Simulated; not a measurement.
Input (B2GP-PLYP/def2-TZVPD):

Input:
```yaml
crystal:
  periodic: [false, false, false]
  atoms:
    - {symbol: F, position_ang: [1.72715667, -0.68083241, 0.03696662]}
    - {symbol: S, position_ang: [0.19289089, 0.32406552, 0.04439435]}
    - {symbol: F, position_ang: [-1.42173473, 1.19395524, 0.03332705]}
    - {symbol: F, position_ang: [-0.64833907, -1.08923931, -0.14921696]}
basis:
  gaussian:
    orbitals: def2-TZVPD
hamiltonian:
  xc: {name: B2GP-PLYP}
total_charge: -1
magnetization: {spin_polarized: false}
correlation: {electrons: outside_noble_gas}
```

Output:

```
WARN dft: RAYON_NUM_THREADS=1 ignored (pool sized by the plan → 1); use --threads N
Functional definition: B2GP-PLYP
integrals: 0.20 GiB planned
1061 factors; integrals over basis functions are off by at most 1.7e-3 eV
mean field: 0.65 GiB planned
mean field evaluation 1: about -18967.6095 eV, gradient 3.1e1 eV
mean field evaluation 2: about -18967.7553 eV, gradient 3.1e1 eV
mean field evaluation 4: about -18969.7218 eV, gradient 5.6e0 eV
mean field evaluation 8: about -18969.7692 eV, gradient 1.6e-1 eV
mean field evaluation 16: about -18969.7693 eV, gradient 5.4e-5 eV
mean field -18969.76931690 eV, -697.1261642244 hartree, gradient 3.2e-6 eV, S^2 0.000000; 0 other end points of the search recorded, 0 dependent functions left out
8 core orbitals not correlated
reference -18969.76944105 eV, -697.1261687872 hartree; 14, 14 occupied and 144, 144 virtual orbitals, 1061 factors
second order -30.47583741 eV of doubles, -0.00000000 eV of singles
Total energy: -18980.74074252 eV, -697.5293566795 hartree
```
